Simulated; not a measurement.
Eu III, configuration [Kr] 4d10 4f7 5s1 5p6 6s1 (not the ground configuration). Calculated with a radial shooting solver on a logarithmic mesh with Libxc functionals: Dirac Kohn-Sham, BLYP, spin-unpolarised, spherical densities, point nucleus; open shells fill j = l - 1/2 first.

Normalised radial functions P(r) = r R(r) (large component), r in bohr:

r	5p3/2	5d5/2
0.001259	0.0009	0.0000
0.001692	0.0016	0.0000
0.002293	0.0029	0.0000
0.003108	0.0050	0.0000
0.004179	0.0086	0.0001
0.005663	0.0149	0.0002
0.007675	0.0252	0.0005
0.01032	0.0411	0.0012
0.01398	0.0659	0.0026
0.01895	0.1011	0.0059
0.02548	0.1443	0.0124
0.03454	0.1897	0.0256
0.0468	0.2162	0.0495
0.06293	0.1918	0.0868
0.08528	0.0828	0.1383
0.1156	-0.1053	0.1876
0.1554	-0.2779	0.1985
0.2106	-0.2820	0.1253
0.2854	-0.0143	-0.0463
0.3837	0.3497	-0.2369
0.5201	0.4503	-0.3091
0.7048	0.0666	-0.1511
0.9553	-0.5375	0.1830
1.284	-0.8936	0.5139
1.741	-0.8181	0.6972
2.359	-0.4784	0.6601
3.172	-0.1834	0.4688
4.298	-0.0399	0.2349
5.825	-0.0042	0.0750
7.832	-0.0002	0.0137
10.61	0.0000	0.0011

5p3/2: eigenvalue -40.707 eV, 3 radial nodes at r = 0.0985, 0.289, 0.730 bohr, <r> = 1.61 bohr, 90 % of the charge inside 2.35 bohr. 5d5/2 (empty): eigenvalue -16.638 eV, 2 radial nodes at r = 0.266, 0.818 bohr, <r> = 2.36 bohr, 90 % of the charge inside 3.60 bohr.

The run behind this took 0.26 s on one thread of Arm Neoverse N1. The host was shared, so the time is rough.
